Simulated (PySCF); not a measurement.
Point groups of optimised structures. Theory: PySCF 2.14.0, PBE0-D3(BJ)/def2-SVP geometry optimisation, gas phase. The symmetry is that of the one conformer found, every atom within 0.08 Å of its image; none is proved a minimum here.

Problem. `[CH3:1][CH2:2][CH2:3][CH2:4][O:5][C:6](=[O:7])[CH2:8][CH3:9]` with C1–C2–C3–C4 179°, C2–C3–C4–O5 -178°, C3–C4–O5–C6 -84°, C4–O5–C6–O7 0°, O5–C6–C8–C9 -178° (butyl propanoate): symmetry, top, dipole?

Solution. C1; near-prolate asymmetric top; symmetry number 1; this conformer is chiral (no improper operation); dipole 1.59 D; A, B, C = 4408, 598.0, 572.9 MHz.

Problem. Point group, rotor type and polarity of `C[S](C)->[Au]([Cl])([Cl])[Cl]` (AuCl3(SMe2))?

Solution. Cs; asymmetric top; symmetry number 1; 2 operations, which sort the 13 atoms into 8 sets; dipole 8.26 D, in the ac plane, which is the mirror; A, B, C = 1104, 782.6, 474.9 MHz.

Problem. Point group, rotor type and polarity of `[CH3:1][CH2:2][O:3][C:4](=[O:5])[C@@H:6]([CH3:7])[CH2:8][CH3:9]` with C1–C2–O3–C4 -84°, C2–O3–C4–O5 -1°, O3–C4–C6–C7 127°, C4–C6–C8–C9 61° (ethyl 2-methylbutyrate)?

Solution. C1; asymmetric top; symmetry number 1; this conformer is chiral (no improper operation); dipole 1.58 D.

Time and hardware: 3 timed runs behind this (PBE0-D3(BJ)/def2-SVP geometry optimisation; inputs of 13 to 23 atoms) took 67 s to 5.1 min of wall time each, on one thread of Arm Neoverse V2 (where recorded). Some hosts were shared with other jobs.
